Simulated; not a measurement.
Basis sets compared for WCp2(C2H2) (C12H12W). Total charge 0; singlet. Geometry PBE-D4/def2-SVP. The program on 2 threads of AMD EPYC 7R13 on a shared host and a share (18 GiB) of an NVIDIA H100 80GB HBM3; times are rough, and most runs start from earlier orbitals.

```csv
atom,x (Å),y (Å),z (Å)
W1,-0.115,0.087,0.023
C2,1.097,-0.862,-1.660
C3,1.149,0.575,-1.846
C4,-0.183,0.984,-2.175
C5,-1.040,-0.155,-2.151
C6,-0.272,-1.312,-1.806
H7,1.961,-1.508,-1.487
H8,2.046,1.204,-1.865
H9,-0.506,2.016,-2.349
H10,-2.125,-0.134,-2.303
H11,-0.629,-2.348,-1.789
C12,1.482,-1.094,1.144
C13,0.191,-1.591,1.576
C14,-0.430,-0.521,2.297
C15,0.429,0.617,2.273
C16,1.614,0.295,1.537
H17,2.253,-1.686,0.645
H18,-0.181,-2.618,1.490
H19,-1.433,-0.547,2.735
H20,0.188,1.601,2.690
H21,2.497,0.931,1.416
C22,-1.331,1.831,0.332
C23,-2.119,0.787,0.354
H24,-1.362,2.927,0.434
H25,-3.179,0.519,0.486
```

In the def2 sets W takes a core potential; there is no spin–orbit coupling. Single mean-field runs in def2-TZVP are fitted with def2-universal-jkfit.

```
           level  functions  energy (Eh)  HOMO (eV)  LUMO (eV)  wall time
 PBE-D4/def2-SVP        260    -530.6998      -3.59      -0.85      1.9 s
PBE0-D4/def2-SVP        260    -530.6934      -4.57       0.12      1.8 s
```

Problem. Estimate the rows for PBE-D4/def2-TZVP, PBE0-D4/def2-TZVP.

Solution. 
| level | functions | energy (Eh) | HOMO (eV) | LUMO (eV) | wall time |
| --- | --- | --- | --- | --- | --- |
| PBE-D4/def2-TZVP | 484 | -531.2069 | -3.60 | -0.92 | 2.3 s |
| PBE0-D4/def2-TZVP | 484 | -531.1985 | -4.53 | 0.08 | 2.7 s |
